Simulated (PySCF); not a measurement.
## UHF on Ac⁺ (actinium, charge +1)

Configuration: [Rn] 7s2, closed-shell 1S. Calculation: PySCF 2.14, in cc-pVDZ-X2C (9s8p6d4f1g, 100 functions); scalar relativity by spin-free X2C-1e.

- Total energy: -25701.178548 hartree
- One-electron energy: -34920.2378 hartree
- Hartree (Coulomb) energy: 9668.8627 hartree
- Exchange energy: -449.8034 hartree
- ⟨S²⟩: 0.0000
- ⟨L²⟩: 0.000
- Sum of ⟨r⟩: 54.15 bohr
- Sum of ⟨r²⟩: 91.13 bohr²
- Langevin diamagnetic susceptibility: -72.2 ×10⁻⁶ cm³/mol

```csv
shell,electrons,mean orbital energy (eV),"rms radius, mean of both spins (bohr)"
1s,2,-107353.7,0.0161
2s,2,-19994.6,0.0650
2p,6,-16919.8,0.0608
3s,2,-5073.7,0.166
3p,6,-4196.5,0.170
3d,10,-3337.6,0.156
4s,2,-1310.5,0.358
4p,6,-1017.5,0.384
4d,10,-689.39,0.404
4f,14,-341.12,0.410
5s,2,-300.59,0.760
5p,6,-208.82,0.852
5d,10,-100.05,1.02
6s,2,-57.452,1.71
6p,6,-32.780,2.07
7s,2,-10.667,4.35
```

Spin-orbit coupling, which splits the p, d and f shells strongly at this Z, is absent.

Densities and radii are taken from the X2C orbitals without a picture-change correction, which distorts them close to the nucleus.
